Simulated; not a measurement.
Task: Predict a relaxed structure of Pd(allyl)(malonaldehydate) (C₆H₈O₂Pd), charge 0, singlet, at PBE-D4/def2-SVP.

Result: 
| atom | x (Å) | y (Å) | z (Å) |
| --- | --- | --- | --- |
| C1 | 2.4817 | 0.0129 | 0.3781 |
| C2 | 2.3011 | -0.6174 | -0.8874 |
| C3 | 1.4929 | -1.7909 | -0.9316 |
| C4 | -2.5476 | -0.1171 | -0.2435 |
| C5 | -2.6305 | 1.0522 | 0.5379 |
| C6 | -1.5321 | 1.7370 | 1.0940 |
| O7 | -1.5102 | -0.7593 | -0.6107 |
| O8 | -0.2909 | 1.4669 | 0.9958 |
| Pd9 | 0.4185 | -0.1687 | -0.0847 |
| H10 | 2.5946 | -0.5944 | 1.2937 |
| H11 | 2.9071 | 1.0278 | 0.4249 |
| H12 | 2.5487 | -0.0769 | -1.8183 |
| H13 | 1.5354 | -2.5297 | -0.1117 |
| H14 | 1.1497 | -2.1784 | -1.9038 |
| H15 | -3.5163 | -0.5539 | -0.5899 |
| H16 | -3.6339 | 1.4513 | 0.7463 |
| H17 | -1.7683 | 2.6386 | 1.7111 |
Point group Cs (tolerance 0.1 Å). The metal has 5 neighbours: C 2.12 Å, C 2.10 Å, C 2.12 Å, O 2.08 Å, O 2.08 Å. This is one stationary point.

In the def2 sets Pd takes a core potential; there is no spin–orbit coupling. The restricted singlet is unstable towards broken spin symmetry in Hartree–Fock (as tested in another run); at PBE-D4/def2-SVP this wasn't settled. The relaxation made no stability test and no search for a lower SCF solution. No other spin state of charge 0 was run.

The PBE-D4/def2-SVP relaxation behind this (17 atoms in its input) took 9.5 s (wall time) on 4 threads of Intel Xeon at 2.6 GHz. Command: `dft run in.yaml --threads 4 --pin off --events-out ev --progress --plain --max-ram 4787MiB`. The host was shared, so the time is rough. The program was a development build.
